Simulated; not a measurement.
`C[O][InH][O]C`. Charge 0, multiplicity 1. In takes the def2 core potential. The structure was optimised at the PBE0-D4/def2-TZVP level. It is one conformer, not always the lowest.

```xyz
12

C     0.067   -1.943   -1.502
O    -0.764   -1.992   -0.367
In   -0.878   -0.498    0.907
O     0.308    0.934    0.223
C     0.502    2.171    0.848
H     0.878   -2.676   -1.408
H     0.520   -0.960   -1.671
H    -0.518   -2.205   -2.392
H    -1.815   -0.427    2.313
H     1.556    2.297    1.127
H    -0.096    2.311    1.761
H     0.241    2.987    0.162
```

(1) What is the dipole moment at B3LYP/def2-TZVPP? (Estimate.)

(2) And with PBE, r2SCAN, ωB97M-V? (Best estimate.)

(3) Give the Mulliken charges with B3LYP, PBE, r2SCAN in def2-TZVPP. (Estimate.)

## Answers

(1) The calculation gave: 1.80 D, with components (-0.46, 0.98, 1.44) D in this frame, pointing from negative to positive charge.

(2) Computed: PBE 1.60 D, r2SCAN 1.72 D, ωB97M-V 1.91 D.

(3) The calculation gave: 
```tsv
atom	B3LYP	PBE	r2SCAN
C1	-0.10	-0.12	0.03
O2	-0.52	-0.44	-0.53
In3	0.81	0.70	0.79
O4	-0.52	-0.44	-0.53
C5	-0.09	-0.12	0.04
H6	0.08	0.08	0.04
H7	0.10	0.09	0.06
H8	0.09	0.09	0.04
H9	-0.08	-0.07	-0.07
H10	0.09	0.09	0.04
H11	0.06	0.07	0.03
H12	0.09	0.09	0.04
```

B3LYP here is the variant with VWN-RPA as its local correlation; programs differ in this.

Wall-clock times of runs on this molecule (12 atoms): PBE0-D4/def2-TZVPP single point, 3.5 s; B97M-V/def2-TZVPP single point, 11 s; wB97M-V/def2-TZVPP single point, 15 s; PBE0-D4/def2-TZVP relaxation, 2.6 min; PBE0-D4/def2-TZVP vibrational analysis, 3.9 min. They ran on 4 threads of Arm Neoverse V1. The hosts were shared with other jobs. The program was a development build.
